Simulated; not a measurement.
A set of 12 reactions (substitution), with CCSD(T)/CBS values in kJ/mol:

```csv
reaction,ΔE
`C=CCCCCCCCC` + NH₃ → `CCN` + `C=CCCCCCC`,24.7
`C[SiH](N)S` + `NC[SeH]` → `C[Se]CN` + `N[SiH2]S`,36.8
`OC(O)(O)[SiH3]` + H–F → `OC(O)(O)F` + SiH₄,-7.8
`FC[C@@H](F)[C@H](F)CF` + `N[SiH](O)F` → `N[SiH](F)OCF` + `FCC(F)CF`,32.3
`COC(C)(C)C#N` + `C=N` → `C=NC#N` + `COC(C)C`,36.9
`CN1[SiH2]C1F` + `C[SiH](N)O` → `CO[SiH](C)N` + `FC1N[SiH2]1`,33.8
`CC[N](C)[Hf]([F])([F])[F]` + `SS` → `CSS` + `C[N](C)[Hf]([F])([F])[F]`,3.3
`C=CCCCCCCCC` + `OC(F)(F)F` → `C=CCOC(F)(F)F` + `CCCCCCC`,27.9
`C=CCCCCCCCC` + `SS` → `CCSS` + `C=CCCCCCC`,-22.4
`N/C=C/[SiH3]` + H–F → `F/C=C/[SiH3]` + NH₃,34.9
`C[CH2][InH2]` + `CBS` → `CBSCC` + `[InH3]`,17.8
`CB([SiH3])CF` + CH₃SH → `CSCF` + `CB[SiH3]`,39.2
```

Isolated molecules relaxed with PBE0-D4/def2-TZVP; ΔE leaves out vibrations. CBS: MP2 limit from def2 TZ/QZ plus the TZ coupled-cluster correction, frozen cores. This one scheme is used for every species. Double bonds are as drawn, so ΔE can hold a change between cis and trans. DFT in def2-TZVPP. B3LYP here is the variant with VWN-RPA as its local correlation; programs differ in this. Elements past krypton have def2 core potentials. For Hf, In, Se outer-core shells are correlated without core-valence functions, which leaves a few kJ/mol of doubt a bond. Scalar relativity is left out up to krypton. One conformer a species, not always the lowest.

Task: Give the mean, mean absolute and largest difference (level minus CCSD(T)/CBS, kJ/mol) for: r2SCAN-D4, PBE0-D4, B3LYP-D4, ωB97X-V, ωB97M-V, B2PLYP, PBE, PBE0, B3LYP, SCS-MP2/def2-TZVPP, CCSD(T)/def2-TZVPP, MP2/def2-QZVPP, HF/CBS(def2), MP2/CBS(def2). (An estimate is asked.)

Result: Computed: 
```
             level   mean  mean absolute  largest
         r2SCAN-D4   -6.2            6.3    -18.8
           PBE0-D4   -4.0            4.7    -16.7
          B3LYP-D4   -5.9            6.1    -17.1
           ωB97X-V   -5.1            5.4    -19.5
           ωB97M-V   -3.0            4.1    -15.5
            B2PLYP   -7.0            7.0    -13.8
               PBE   -9.1            9.2    -27.5
              PBE0   -7.4            7.6    -20.6
             B3LYP  -11.3           11.3    -23.9
SCS-MP2/def2-TZVPP   -2.0            2.4     -9.9
CCSD(T)/def2-TZVPP   -1.1            2.4    -11.0
    MP2/def2-QZVPP    2.4            3.6      8.6
      HF/CBS(def2)  -14.3           14.4    -44.6
     MP2/CBS(def2)    2.9            4.5     10.3
```

The largest T1 diagnostic in the set is 0.016, for `C=NC#N` (customary mark 0.02).

CCSD(T)/CBS is a level of theory with its own doubt, and the functionals carry their triple-zeta basis error, so these figures describe this set and don't rank the functionals.

Wall-clock times of runs on species here (2 to 30 atoms): PBE0-D4/def2-TZVPP single point (42 runs), 0.15 to 15 s each on 2 to 4 threads, plus one NVIDIA H100 GPU for 9 of the runs; wB97X-V/def2-TZVPP single point (42 runs), 0.4 to 15 s each on 2 to 4 threads, plus one NVIDIA H100 GPU for 9 of the runs; MP2/def2-QZVPP single point (34 runs), 3.8 to 37 s each on 2 to 4 threads, plus one NVIDIA H100 GPU for 9 of the runs; PBE0-D4/def2-TZVP vibrational analysis (29 runs), 1.2 s to 3.4 min each on 2 to 4 threads, plus one NVIDIA H100 GPU for 3 of the runs. They ran on various AMD EPYC, Arm Neoverse and Intel Xeon processors (where recorded). Some hosts and some GPUs were shared with other jobs. The program was a development build.
